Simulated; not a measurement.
Reactions of CH$_{4}$ClFO$_{2}$Sn (`C[O][Sn]([OH])([F])[Cl]`).

Calculated with an electronic-structure code (gas phase, PBE0-D4/def2-TZVP geometries, no zero-point term in ΔE). CCSD(T)/CBS is the MP2 limit (def2-TZVPP, def2-QZVPP) plus CCSD(T) − MP2 in def2-TZVPP, frozen cores. This one scheme is used for every species. Functionals use def2-TZVPP. Triplets are unrestricted, without spin–orbit coupling. def2 core potentials past Kr. For Br, Sn outer-core shells are correlated without core-valence functions, which leaves a few kJ/mol of doubt a bond. Scalar relativity is left out up to krypton. Each species was taken in one conformer, which may not be the lowest.

```
                                                                                 reaction  HF/CBS(def2) (kJ/mol)  PBE0-D4 (kJ/mol)  r2SCAN-D4 (kJ/mol)  B2PLYP (kJ/mol)
                         `C[O][Sn]([OH])([F])[Cl]` + H–F → `C[O][Sn]([OH])([F])[F]` + HCl                     34                44                  36               35
                                        `C[O][Sn]([OH])([F])[Cl]` → `C[O][Sn][Cl]` + `OF`                    475               423                 432              423
                `C[O][Sn]([OH])([F])[Cl]` → `[CH2]` (triplet) + `[OH][Sn]([OH])([F])[Cl]`                    240               375                 356              371
                 `C[O][Sn]([OH])([F])[Cl]` + ethanol → `[OH][Sn]([OH])([F])[Cl]` + `CCOC`                    -20               -21                 -21              -21
                             `C[O][Sn]([OH])([F])[Cl]` + H₂ → `C[O][SnH]([OH])[Cl]` + H–F                     25                20                  36               30
                     `C[O][Sn]([OH])([F])[Cl]` + CH₄ → `[CH3][Sn]([OH])([F])[Cl]` + CH₃OH                     21                 9                  19               18
       `C[O][Sn]([OH])([F])[Cl]` + `CN(C)B(F)F` → `C[O][Sn]([F])([Cl])[N](C)C` + `OB(F)F`                     17                12                  14               15
`C[O][Sn]([OH])([F])[Cl]` + `[SH][AlH][Br]` → `C[O][SnH]([OH])[Cl]` + `[F][Al]([SH])[Br]`                   -129              -129                -129             -131
  `C[O][Sn]([OH])([F])[Cl]` + `[AlH2][SH]` → `[CH3][AlH][SH]` + `[OH][Sn]([OH])([F])[Cl]`                    -89              -105                -107             -102
               `C[O][Sn]([OH])([F])[Cl]` + `CNCO` → `CNC(C)O` + `[OH][Sn]([OH])([F])[Cl]`                    -59               -72                 -73              -68
```

Q: Give the CCSD(T)/CBS values in the same order. (An estimate is asked.)

A: The calculation gave: 41, 454, 378, -19, 27, 16, 8, -130, -104, -75 kJ/mol.

Largest T1 diagnostic: 0.017, for `C[O][Sn][Cl]`.

Wall times of runs on species here (2 to 17 atoms): PBE0-D4/def2-TZVPP single point (24 runs), 0.05 to 30 s each on 2 to 4 threads, plus one NVIDIA H100 GPU for 2 of the runs; CCSD(T)/def2-QZVPP single point (11 runs), 0.15 s to 2.1 min each on 2 to 4 threads, plus one NVIDIA H100 GPU for 2 of the runs; CCSD(T)/def2-TZVPP single point (24 runs), 0.1 s to 5.6 min each on 2 to 4 threads, plus one NVIDIA H100 GPU for 5 of the runs; PBE0-D4/def2-TZVP vibrational analysis (19 runs), 0.15 s to 5.2 min each on 2 to 4 threads, plus one NVIDIA H100 GPU for one of the runs. They ran on various AMD EPYC, Arm Neoverse and Intel Xeon processors (where recorded). Some hosts and some GPUs were shared, so the times are rough. The program was a development build.
